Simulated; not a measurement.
Species: N IV. Configuration: [He] 2s1 2p1 (not the ground configuration). Method: scalar-relativistic Kohn-Sham, PBEsol, spin-unpolarised, spherical densities, finite nucleus; Fermi nuclear charge, rms radius 2.5582 fm; computed with a radial shooting solver on a logarithmic mesh with Libxc functionals.

Unscreened Slater integrals over Kohn-Sham orbitals (cm^-1).

| integral | value |
|---|---|
| F0(2p,2p) | 191400 |
| F2(2p,2p) | 90267 |
| F0(2p,2s) | 183530 |
| G1(2p,2s) | 111230 |
| F0(2p,1s) | 264480 |
| G1(2p,1s) | 35206 |
| F0(2s,2s) | 178340 |
| F0(2s,1s) | 249900 |
| G0(2s,1s) | 21108 |
| F0(1s,1s) | 901980 |

Derived for the open shells (J is the average intra-shell exchange parameter used in DFT+U). 2p: J = F2/5 = 18050 cm^-1.

Run time: the run behind this took 0.04 s on one thread (processor not recorded).
